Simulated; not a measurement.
The iodine ion I4+, configuration [Kr] 4d10 5s2 5p1 (the NIST ground configuration).

Calculated with a radial shooting solver on a logarithmic mesh with Libxc functionals: scalar-relativistic Kohn-Sham, PBEsol, spin-polarised, spherical densities, point nucleus; open shells are filled with parallel spins first (spin-orbit coupling, left out, can overturn this in heavy ions).

Energy parts (eV):
part                       energy
total                 -193466.583
kinetic                203070.725
electron-nucleus      -466003.936
Hartree                 74273.406
exchange-correlation    -4806.778

Orbitals (lengths in bohr, moments of r in powers of bohr):
| orbital | occ. | eigenvalue (eV) | <r> |
|---|---|---|---|
| 1s up | 1 | -33014.99 | 0.02723 |
| 1s down | 1 | -33014.94 | 0.02723 |
| 2s up | 1 | -5139.883 | 0.1172 |
| 2s down | 1 | -5139.860 | 0.1172 |
| 2p up | 3 | -4618.677 | 0.1025 |
| 2p down | 3 | -4618.637 | 0.1025 |
| 3s up | 1 | -1073.523 | 0.3142 |
| 3s down | 1 | -1073.481 | 0.3142 |
| 3p up | 3 | -904.6410 | 0.3122 |
| 3p down | 3 | -904.5929 | 0.3122 |
| 3d up | 5 | -651.5562 | 0.2887 |
| 3d down | 5 | -651.5109 | 0.2887 |
| 4s up | 1 | -225.5046 | 0.7394 |
| 4s down | 1 | -225.4068 | 0.7393 |
| 4p up | 3 | -172.4889 | 0.7909 |
| 4p down | 3 | -172.3805 | 0.7905 |
| 4d up | 5 | -95.0842 | 0.9138 |
| 4d down | 5 | -94.8952 | 0.9112 |
| 5s up | 1 | -58.1310 | 1.784 |
| 5s down | 1 | -56.9745 | 1.779 |
| 5p up | 1 | -45.2891 | 2.025 |
| 5p down | 0 | -44.0483 | 2.027 |

The highest occupied level is 5p up at -45.289 eV. Spin moment in Bohr magnetons: 1.

Time and hardware: the run behind this took 0.3 s of wall time on one thread (processor not recorded).
